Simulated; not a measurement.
Input (B2PLYP/def2-TZVPD):

Input:
```yaml
crystal:
  periodic: [false, false, false]
  atoms:
    - {symbol: Tl, position_ang: [-0.00000000, -0.00000000, -1.24610888]}
    - {symbol: I, position_ang: [0.00000000, 0.00000000, 1.90443055]}
basis:
  gaussian:
    orbitals: def2-TZVPD
hamiltonian:
  xc: {name: B2PLYP}
total_charge: -1
magnetization: {spin_polarized: true, initial_magnetization: 1}
correlation: {electrons: outside_noble_gas}
```

Output:

```
Functional definition: B2PLYP
integrals: 0.11 GiB planned
1046 factors; integrals over basis functions are off by at most 4.1e-4 eV
mean field: 0.73 GiB planned
mean field evaluation 1: about -12779.7111 eV, gradient 1.1e1 eV
mean field evaluation 2: about -12779.7244 eV, gradient 1.1e1 eV
mean field evaluation 4: about -12780.3466 eV, gradient 1.2e0 eV
mean field evaluation 8: about -12780.3647 eV, gradient 7.9e-2 eV
mean field evaluation 16: about -12780.3649 eV, gradient 2.4e-4 eV
mean field -12780.36486074 eV, -469.6697457897 hartree, gradient 3.4e-6 eV, S^2 0.753576; 2 other end points of the search recorded, 0 dependent functions left out
18 core orbitals not correlated
reference -12780.36497908 eV, -469.6697501388 hartree; 6, 5 occupied and 91, 92 virtual orbitals, 1046 factors
second order -6.07672619 eV of doubles, -0.00000000 eV of singles
Total energy: -12782.00569516 eV, -469.7300453424 hartree
```
